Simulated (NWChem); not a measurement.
System: InPH6O; SMILES of its parts P.[OH][InH2]

The following NWChem deck was run.

```
start job
memory heap 200 mb stack 900 mb global 1100 mb
geometry units angstroms
  In     0.207009    -0.806473    -0.072365
  H      0.940714    -1.101577    -1.600012
  H      0.681355    -1.290211     1.518114
  O     -1.735199    -0.201040    -0.266132
  H     -2.239270    -0.341054     0.542824
  P      0.191994     2.031944    -0.006457
  H     -0.706151     2.466651     1.000269
  H     -0.563899     2.445150    -1.130455
  H      1.084631     3.143087     0.049515
end
basis spherical
  In library 3-21g
  H library 3-21g
  O library 3-21g
  P library 3-21g
end
dft
  xc b3lyp
  iterations 150
end
driver
  maxiter 120
end
task dft optimize
task dft freq
```

Excerpt of the output:

```
             Northwest Computational Chemistry Package (NWChem) 7.3.0
             --------------------------------------------------------

 C1  symmetry detected

                             Geometry "geometry" -> ""
                             -------------------------

 Output coordinates in angstroms (scale by  1.889725989 to convert to a.u.)

  No.       Tag          Charge          X              Y              Z
 ---- ---------------- ---------- -------------- -------------- --------------
    1 In                  49.0000     0.21892978    -0.74104350    -0.00385585
    2 H                    1.0000     0.83413120    -1.07782154    -1.57459533
    3 H                    1.0000     0.80407801    -1.19736296     1.55755510
    4 O                    8.0000    -1.72519923    -0.11444535    -0.06713151
    5 H                    1.0000    -2.16960091    -0.23078722     0.77967013
    6 P                   15.0000     0.24148286     2.09808517     0.00063085
    7 H                    1.0000    -0.57464014     2.56561064     1.06105296
    8 H                    1.0000    -0.59071253     2.49740047    -1.07337243
    9 H                    1.0000     1.14853596     3.19837726    -0.03378471

 Effective nuclear repulsion energy (a.u.)     357.7851292529

                                Z-matrix (autoz)
                                --------

 Units are Angstrom for bonds and degrees for angles

      Type          Name      I     J     K     L     M      Value
      ----------- --------  ----- ----- ----- ----- ----- ----------
    1 Stretch                  1     2                       1.72021
    2 Stretch                  1     3                       1.72877
    3 Stretch                  1     4                       2.04359
    4 Stretch                  1     6                       2.83922
    5 Stretch                  4     5                       0.96338
    6 Stretch                  6     7                       1.41744
    7 Stretch                  6     8                       1.41615
    8 Stretch                  6     9                       1.42638
    9 Bend                     1     4     5               111.99949
   10 Bend                     1     6     7               109.05260
   11 Bend                     1     6     8               106.02737
   12 Bend                     1     6     9               140.92970
   13 Bend                     2     1     3               130.69171
   14 Bend                     2     1     4               111.83790
   15 Bend                     2     1     6               101.20811
   16 Bend                     3     1     4               115.52486
   17 Bend                     3     1     6               105.06011
   18 Bend                     4     1     6                72.60243
   19 Bend                     7     6     8                97.81758
   20 Bend                     7     6     9                97.45564
   21 Bend                     8     6     9                97.92534
   22 Torsion                  2     1     4     5         159.20788
   23 Torsion                  2     1     6     7         163.75230
   24 Torsion                  2     1     6     8          59.33811
   25 Torsion                  2     1     6     9         -66.21552
   26 Torsion                  3     1     4     5          -6.65590
   27 Torsion                  3     1     6     7         -58.37777
   28 Torsion                  3     1     6     8        -162.79197
   29 Torsion                  3     1     6     9          71.65441
   30 Torsion                  4     1     6     7          54.16115
   31 Torsion                  4     1     6     8         -50.25304
   32 Torsion                  4     1     6     9        -175.80667
   33 Torsion                  5     4     1     6        -105.40565

                           NWChem Geometry Optimization
                           ----------------------------

 maximum gradient threshold         (gmax) =   0.000450
 rms gradient threshold             (grms) =   0.000300
 maximum cartesian step threshold   (xmax) =   0.001800
 rms cartesian step threshold       (xrms) =   0.001200
 fixed trust radius                (trust) =   0.300000
 source of zmatrix                         =   autoz

          -------------------
          Energy Minimization
          -------------------

 Using diagonal initial Hessian
 Scaling for Hessian diagonals: bonds = 1.00  angles = 0.25  torsions = 0.10

          --------
          Step   0

                                 NWChem DFT Module
                                 -----------------

 Summary of "ao basis" -> "ao basis" (spherical)
 ------------------------------------------------------------------------------
       Tag                 Description            Shells   Functions and Types
 ---------------- ------------------------------  ------  ---------------------
 In                          3-21g                  13       31   6s5p2d
 H                           3-21g                   2        2   2s
 O                           3-21g                   5        9   3s2p
 P                           3-21g                   7       13   4s3p

            General Information
            -------------------
          SCF calculation type: DFT
          Wavefunction type:  closed shell.
          No. of atoms     :     9
          No. of electrons :    78
           Alpha electrons :    39
            Beta electrons :    39
          Charge           :     0
          Spin multiplicity:     1
          Use of symmetry is: off; symmetry adaption is: off
          Maximum number of iterations: 150
          AO basis - number of functions:    65
                     number of shells:    37
          Convergence on energy requested:  1.00D-06
          Convergence on density requested:  1.00D-05
          Convergence on gradient requested:  5.00D-04

[...]

      ----------------------
      Optimization converged
      ----------------------

  Step       Energy      Delta E   Gmax     Grms     Xrms     Xmax
  ---- ---------------- -------- -------- -------- -------- --------
@   10   -6135.23805843 -9.1D-08  0.00004  0.00001  0.00035  0.00108
                                     ok       ok       ok       ok

                                Z-matrix (autoz)
                                --------

 Units are Angstrom for bonds and degrees for angles

[...]

 Rotational Constants
 --------------------
 A=   0.245380 cm-1  (  0.353040 K)
 B=   0.070132 cm-1  (  0.100902 K)
 C=   0.057562 cm-1  (  0.082817 K)

 Temperature                      =   298.15K
 frequency scaling parameter      =   1.0000

 Zero-Point correction to Energy  =   31.582 kcal/mol  (  0.050329 au)
 Thermal correction to Energy     =   36.107 kcal/mol  (  0.057540 au)
 Thermal correction to Enthalpy   =   36.699 kcal/mol  (  0.058484 au)

 Total Entropy                    =   83.869 cal/mol-K
   - Translational                =   41.245 cal/mol-K (mol. weight = 167.9197)
   - Rotational                   =   26.878 cal/mol-K (symmetry #  =        1)
   - Vibrational                  =   15.746 cal/mol-K

 Cv (constant volume heat capacity) =   24.244 cal/mol-K
   - Translational                  =    2.979 cal/mol-K
   - Rotational                     =    2.979 cal/mol-K
   - Vibrational                    =   18.285 cal/mol-K

[normal modes left out]

 ----------------------------------------------------------------------------
 Normal Eigenvalue ||           Projected Infra Red Intensities
  Mode   [cm**-1]  || [atomic units] [(debye/angs)**2] [(KM/mol)] [arbitrary]
 ------ ---------- || -------------- ----------------- ---------- -----------
    1       -0.000 ||    0.001293           0.030         1.260       0.236
    2       -0.000 ||    0.000734           0.017         0.716       0.134
    3       -0.000 ||    0.000349           0.008         0.340       0.064
    4        0.000 ||    0.000233           0.005         0.227       0.043
    5        0.000 ||    0.000003           0.000         0.003       0.001
    6        0.000 ||    0.001206           0.028         1.176       0.220
    7      116.200 ||    0.026159           0.604        25.501       4.777
    8      146.340 ||    0.000039           0.001         0.038       0.007
    9      190.732 ||    0.001424           0.033         1.388       0.260
   10      246.752 ||    0.017258           0.398        16.824       3.152
   11      367.798 ||    0.021162           0.488        20.630       3.865
   12      384.371 ||    0.010183           0.235         9.927       1.859
   13      405.318 ||    0.085350           1.969        83.203      15.586
   14      411.501 ||    0.084058           1.939        81.944      15.350
   15      530.185 ||    0.236925           5.466       230.966      43.265
   16      591.805 ||    0.127984           2.953       124.765      23.371
   17      624.897 ||    0.109970           2.537       107.204      20.082
   18      746.090 ||    0.095063           2.193        92.672      17.360
   19      986.862 ||    0.057810           1.334        56.356      10.557
   20     1149.341 ||    0.017140           0.395        16.709       3.130
   21     1168.896 ||    0.012040           0.278        11.737       2.199
   22     1731.272 ||    0.196063           4.523       191.132      35.804
   23     1773.406 ||    0.165861           3.827       161.690      30.288
   24     2291.971 ||    0.152689           3.523       148.849      27.883
   25     2363.055 ||    0.027710           0.639        27.013       5.060
   26     2389.840 ||    0.027676           0.638        26.980       5.054
   27     3485.926 ||    0.002161           0.050         2.106       0.395
 ----------------------------------------------------------------------------
```

Level: B3LYP/3-21G, non-relativistic. B3LYP is NWChem's, with the RPA form of VWN correlation.
